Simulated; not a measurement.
GaEt3 (C6H15Ga): single points at one geometry.

```yaml
crystal:
  periodic: [false, false, false]
  atoms:
    - {symbol: C, position_ang: [1.594529, -0.169529, -0.261815]}
    - {symbol: C, position_ang: [2.376079, 0.533971, 0.858934]}
    - {symbol: C, position_ang: [-1.277054, 1.604655, 0.417053]}
    - {symbol: C, position_ang: [-0.679670, 2.833962, -0.283070]}
    - {symbol: C, position_ang: [-1.486536, -1.802826, -0.209817]}
    - {symbol: C, position_ang: [-0.712765, -3.083133, -0.543029]}
    - {symbol: Ga, position_ang: [-0.395246, -0.137158, -0.029496]}
    - {symbol: H, position_ang: [1.805047, 0.325493, -1.237980]}
    - {symbol: H, position_ang: [1.934596, -1.220405, -0.381291]}
    - {symbol: H, position_ang: [3.472004, 0.542774, 0.670937]}
    - {symbol: H, position_ang: [2.063317, 1.592191, 0.984413]}
    - {symbol: H, position_ang: [2.227548, 0.040757, 1.843166]}
    - {symbol: H, position_ang: [-1.191740, 1.716705, 1.523490]}
    - {symbol: H, position_ang: [-2.367481, 1.523167, 0.217291]}
    - {symbol: H, position_ang: [-1.162429, 3.782946, 0.037607]}
    - {symbol: H, position_ang: [0.406959, 2.940982, -0.080056]}
    - {symbol: H, position_ang: [-0.790553, 2.778260, -1.387045]}
    - {symbol: H, position_ang: [-2.267608, -1.596024, -0.976914]}
    - {symbol: H, position_ang: [-2.057867, -1.917079, 0.740183]}
    - {symbol: H, position_ang: [-1.373511, -3.973784, -0.623665]}
    - {symbol: H, position_ang: [-0.168473, -2.998098, -1.507319]}
    - {symbol: H, position_ang: [0.050886, -3.317846, 0.228403]}
basis:
  gaussian: {orbitals: def2-TZVP, initial_orbitals: start.molden}
hamiltonian: {xc: pbe0, dispersion: d4}
scf: {omitted_lower_state_checks: [starts]}
output: {orbitals: {seedname: orbitals}}
```

The file start.molden holds the orbitals of an earlier run on this structure, at another level or in another basis.

```sh
$ dft run in.yaml --threads 4 --pin off --events-out ev --progress --plain --max-ram 4787MiB
```

It prints (some lines left out):

```
Functional definition: PBE0
2153 factors; their error is unknown
mean field evaluation 1: about -58828.6561 eV, gradient 1.5e2 eV
mean field evaluation 2: about -58832.0839 eV, gradient 3.9e0 eV
mean field evaluation 4: about -58832.2825 eV, gradient 6.2e-1 eV
mean field evaluation 8: about -58832.2831 eV, gradient 2.6e-5 eV
mean field -58832.28312626 eV, -2162.0465269363 hartree, gradient 2.6e-5 eV, S^2 0.000000; 0 other end points of the search recorded, 0 dependent functions left out
reference -58832.28317178 eV, -2162.0465286092 hartree; 41, 41 occupied and 283, 283 virtual orbitals, 2153 factors
Total energy: -58832.69404128 eV, -2162.0616277846 hartree
Checks for a lower state left out: starts
```

It took 9 s on 4 threads of Arm Neoverse V2 on a shared host, peak host memory 1.4 GiB.

First input, but with `hamiltonian: {xc: pbe}`, `correlation: {method: rpa}` and without the key `output` (abridged; 15 s):

```
Functional definition: PBE
mean field -58829.89784555 eV, -2161.9588694871 hartree, gradient 3.3e-6 eV, S^2 0.000000
15 core orbitals not correlated: weight in the atoms' cores, before any rotation towards them, 1.000 or more for the frozen orbitals, at most 0.000 for the correlated occupied ones
Total energy: -58811.18035194 eV, -2161.2710142842 hartree
Checks for a lower state left out: starts
```

The first input with `hamiltonian: {xc: {name: LC-wPBE}}` (abridged; 6.5 s):

```
Functional definition: LC-wPBE
mean field -58836.69606087 eV, -2162.2086992919 hartree, gradient 1.2e-5 eV, S^2 0.000000
Total energy: -58836.69606088 eV, -2162.2086992922 hartree
Checks for a lower state left out: starts
```

As the first input, with `gaussian: {orbitals: def2-SVP, initial_orbitals: start.molden}` (abridged; 4.1 s):

```
Functional definition: PBE0
mean field -58818.75466004 eV, -2161.5493649727 hartree, gradient 1.1e-5 eV, S^2 0.000000
Total energy: -58819.16556489 eV, -2161.5644654472 hartree
Checks for a lower state left out: starts
```

As the first input, with `hamiltonian: {xc: r2scan, dispersion: d4}` (abridged; 9 s):

```
Functional definition: r2SCAN
mean field -58842.80215748 eV, -2162.4330942036 hartree, gradient 2.7e-5 eV, S^2 0.000000
Total energy: -58842.93384669 eV, -2162.4379336928 hartree
Checks for a lower state left out: starts
```

The first input with `gaussian: {orbitals: def2-SVP, initial_orbitals: start.molden}`, `hamiltonian: {xc: pbe, dispersion: d4}` (abridged; 2.5 s):

```
Functional definition: PBE
mean field -58816.10321199 eV, -2161.4519260539 hartree, gradient 1.1e-5 eV, S^2 0.000000
Total energy: -58816.58159397 eV, -2161.4695062677 hartree
Checks for a lower state left out: starts
```

As the first input, with `hamiltonian: {xc: {name: B3LYP}, dispersion: d4}` (abridged; 8.5 s):

```
Functional definition: B3LYP
mean field -58849.12029979 eV, -2162.6652816510 hartree, gradient 1.1e-5 eV, S^2 0.000000
Total energy: -58849.87923351 eV, -2162.6931719507 hartree
Checks for a lower state left out: starts
```

Geometry: PBE-D4/def2-SVP.

LC-ωPBE has ω = 0.4 bohr⁻¹. B3LYP takes the VWN-RPA correlation. Correlated methods freeze 15 core orbitals; core or outer-core shells of Ga are correlated, in sets that lack core-valence functions. Another isomer (singlet) lies 0.38 eV lower at PBE0-D4/def2-TZVP; other spin states weren't run for this one.
